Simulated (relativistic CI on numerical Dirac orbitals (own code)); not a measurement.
**Forbidden transitions in Og¹¹³⁺**

Computed by Dirac-Coulomb-Breit CI, orbitals from a KLI potential per configuration, model QED (radiative potential, 1s self-energy scaled to tabulated hydrogen-like ionisation energies up to Z = 110 and extrapolated), unscaled Slater integrals (own radial code, finite nucleus).

Configurations in the expansion (outside the closed core 1s2): 2s2.2p, 2s.2p2, 2p3, 2s2.3s, 2s2.3p, 2s2.3d, 2p2.3s, 2s.2p.3s, 2p2.3p, 2s2.4s, 2s2.4p, 2p2.3d, 2s.2p.3p, 2s2.4d, 2s2.4f, 2s.2p.3d. Levels of other configurations are missing.

```csv
λ vac (Å),Lower,Upper,Type,A (s⁻¹),E lower (eV),E upper (eV)
0.2428,2s2.2p 2P°_1/2 [1],2s2.4f 2F°_5/2 [49],E2,8.09e+13,0.0,51056.2
0.2449,2s2.2p 2P°_1/2 [1],2s2.4p 2P°_3/2 [46],E2,1.93e+13,0.0,50635.6
0.2916,2s.2p2 4P_1/2 [2],2p2.3d 2D_5/2 [42],E2,3.27e+14,419.1,42934.5
0.2916,2s2.2p 2P°_1/2 [1],2s.2p.3d 2P°_3/2 [41],E2,4.18e+14,0.0,42512.5
0.2917,2s2.2p 2P°_1/2 [1],2s.2p.3d 2F°_5/2 [40],E2,3.59e+14,0.0,42505.0
0.2977,2s.2p2 4P_1/2 [2],2p2.3d 2D_3/2 [36],E2,3.29e+14,419.1,42059.6
0.2979,2s2.2p 2P°_1/2 [1],2s.2p.3d 2F°_5/2 [32],E2,2.65e+14,0.0,41612.6
0.2981,2s2.2p 2P°_1/2 [1],2s.2p.3d 4F°_3/2 [31],E2,9.54e+13,0.0,41587.9
0.2999,2s2.2p 2P°_1/2 [1],2s2.3p 2P°_3/2 [25],E2,3.42e+13,0.0,41343.3
0.3015,2s.2p2 4P_1/2 [2],2s.2p.3p 2D_5/2 [28],E2,2.75e+13,419.1,41540.3
0.3477,2s2.2p 2P°_3/2 [3],2s2.4f 2F°_7/2 [50],E2,1.13e+14,15562.5,51225.4
0.3535,2s2.2p 2P°_3/2 [3],2s2.4p 2P°_3/2 [46],E2,1.03e+13,15562.5,50635.6
0.4809,2s2.2p 2P°_3/2 [3],2s2.3p 2P°_3/2 [25],E2,2.63e+13,15562.5,41343.3
0.4812,2s.2p2 4P_3/2 [4],2s.2p.3p 4P_3/2 [27],E2,1.87e+13,15752.7,41516.4
0.4813,2s.2p2 2D_5/2 [5],2s.2p.3p 2D_5/2 [28],E2,1.49e+13,15778.7,41540.3
0.4838,2p3 2P°_3/2 [8],2p2.3p 2P°_3/2 [35],E2,2.62e+13,16370.6,41997.9
0.5856,2s2.2p 2P°_3/2 [3],2s2.3p 2P°_1/2 [16],E2,3.13e+13,15562.5,36736.3
0.7858,2s2.2p 2P°_1/2 [1],2s.2p2 2D_5/2 [5],M2,2.48e+11,0.0,15778.7
0.7967,2s2.2p 2P°_1/2 [1],2s2.2p 2P°_3/2 [3],M1,1.28e+13,0.0,15562.5
0.8072,2s.2p2 4P_1/2 [2],2s.2p2 2D_5/2 [5],E2,8.27e+11,419.1,15778.7
0.8086,2s.2p2 4P_1/2 [2],2s.2p2 4P_3/2 [4],M1,1.53e+13,419.1,15752.7
```

Terms are leading LS components. Brackets give the number of a level in order of energy, since labels repeat. The list gives strong lines, with weight on those to low levels, among the lowest 50 of 132 levels, so that lines to higher ones, which can be the strongest, are missing. Levels whose partners in the same complex of configurations lie outside the list can be far off, and so can their lines. Rates are taken at the computed energies, electric ones in the length gauge.

At this charge energies of transitions that change n are usually good to better than 1 %, and those within a shell (Δn = 0) to a few per cent.

LS names give the leading component of a level, which can be under half, so a name can repeat, a term be missing and a line seem to break the LS rules.

The calculation behind this took 0.99 s on one thread (processor not recorded).
